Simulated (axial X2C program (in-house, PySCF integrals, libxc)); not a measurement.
**DbTe: from the spin-free to the two-component result**

All values were computed with an in-house relativistic program for diatomic molecules. Spin-free means the one-electron spin-free X2C Hamiltonian; two-component (2c) means X2C with spin–orbit coupling and atomic mean-field two-electron Coulomb and Gaunt terms, so the difference of the two also holds small scalar two-electron terms. Basis: Db dyall-cv3z [15s16p12d9f4g], Te dyall-cv3z [11s12p8d4f1g] (cores contracted in-house); Gaussian nuclei, density fitting, unrestricted open shells. Masses: Db 268 u (mass number), Te 129.906 u.

Spin-free state: M_S = 1/2, Λ = 2 (beyond evenly filled blocks: δ+α); fragments Db + Te.

```tsv
level	Re (Å)	ωe (cm⁻¹)	De (eV)	μ (D)
TPSS	2.536	237.6	4.298	-3.27
BP86	2.545	233.3	4.422	-3.03
```

Dipoles are positive if Te is the positive end.

Question: Within this multiplet, which Ω should lie lowest by the rule for regular and inverted multiplets?

Answer: The open δ shell holds one electron, so the multiplet is regular: Ω = Λ − 1/2 = 3/2. The PBE0 2c search agrees.

Two-component determinant lowest at the distance of the search:

Ω = 3/2 (⟨Sz⟩ = -0.46, ⟨Lz⟩ = 1.96 at TPSS); fragments Db + Te.

```csv
level,Re (Å),ωe (cm⁻¹),De (eV),μ (D)
TPSS,2.544,231.8,4.114,-3.30
BP86,2.554,226.8,3.984,-3.07
```

Question: From the two tables, how do the constants change at the TPSS level (2c against spin-free)?

Answer: At the TPSS level Re goes up by 0.008 Å and ωe goes down by 5.8 cm⁻¹; De changes by -0.184 eV.

Occupations by symmetry block were frozen at the best pattern of an incomplete PBE0 search. De is counted from the lowest determinant-based energies of the atoms at the same level, without counterpoise correction. Density functionals use the spin component along the axis (collinear). PBE0 can misorder states that lie within some tenths of an eV, so this need not be the ground state of the molecule. The nearest other spin-free determinant of the search, M_S = 3/2, Λ = 0, lies 0.47 eV up at the distance of the search. The functionals have no current-density term, which raises determinants with orbital currents, atoms included. Some points did not converge and are left out. The determinant is spin-polarised beyond a pure state at some levels (its spin-free form has ⟨S²⟩ too high), which makes Re and μ there less reliable. The stretched end of a curve changes character and is left out.

Timing: 4 timed runs behind this (inputs of 2 atoms) took 26 to 39 s of wall time each, on 2 threads of Intel Xeon Platinum 8488C (Sapphire Rapids). The hosts were shared with other jobs.
